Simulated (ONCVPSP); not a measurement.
PBE ONCV dataset for Au, non-relativistic all-electron reference.

gold (Au), optimised norm-conserving Vanderbilt (ONCV), made with ONCVPSP 4.0.1 (PBE, non-relativistic). Core [Xe] 4f14, reference 5d10 6s0.5 6p0.5. Waves: 6s: rc 2.80 bohr, ncon 4, nbas 9, qcut 2.6 1/bohr, 2 projectors, debl 0.5 Ha; 6p: rc 3.65 bohr, ncon 4, nbas 8, qcut 2.2 1/bohr, 1 projector; 5d: rc 1.55 bohr, ncon 3, nbas 6, qcut 6.1 1/bohr, 2 projectors, debl 3.3 Ha. Local part: polynomial inside 1.40 bohr (lpopt 3, dvloc0 6 Ha). Core correction: none.

All-electron outer shells of the reference configuration (PBE, non-relativistic, ld1.x):

| shell | level (eV) | outermost node (bohr) | outermost maximum (bohr) |
| --- | --- | --- | --- |
| 5s | -85.45 | 0.53 | 0.93 |
| 5p | -55.21 | 0.54 | 0.99 |
| 5d | -9.00 | 0.56 | 1.20 |
| 6s | -4.76 | 1.24 | 2.67 |
| 6p | -1.30 | 1.38 | 3.78 |

Calculated quality:

```json
{
 "Cutoffs needed": "19 Ha and 49 Ha (the cutoffs (Ha) at which the residual kinetic energy of the hardest occupied pseudo-wave falls to 1 and 0.1 mHa per electron)",
 "Ghost test": "no bound ghost flagged; GHOST(+) flagged for s at 30.7 eV",
 "Configuration tests": "2 of 4 tests not solved or not reliable"
}
```

Generation and tests took about 2.6 s on one core of a shared server CPU.
